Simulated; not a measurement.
The gradient vanishes at this geometry of F2H6Si3.

```xyz
11

Si     2.0384     0.1949    -0.1773
F     -0.4711    -0.4368    -2.1485
F     -0.1391    -2.2192    -0.2910
Si    -1.9177     0.3320     0.6613
Si    -0.1427    -0.6218    -0.5711
H      2.3900    -0.0116     1.2623
H      2.0790     1.6598    -0.4794
H      3.0266    -0.5214    -1.0412
H     -3.2164    -0.3050     0.2822
H     -1.6679     0.1288     2.1225
H     -1.9791     1.8003     0.3803
```
Charge 0, spin multiplicity 1.

Question: Is this stationary point a minimum or a saddle point for PBE/def2-TZVP, restricted as run? Give the evidence from the Hessian.

Answer: Minimum. Modes (cm⁻¹): 74, 84, 86, 134, 142, 209 (the lowest ones). Another start of this set ends 3.23 kcal/mol lower at this level (F[SiH](F)[SiH2][SiH3]; Cs).
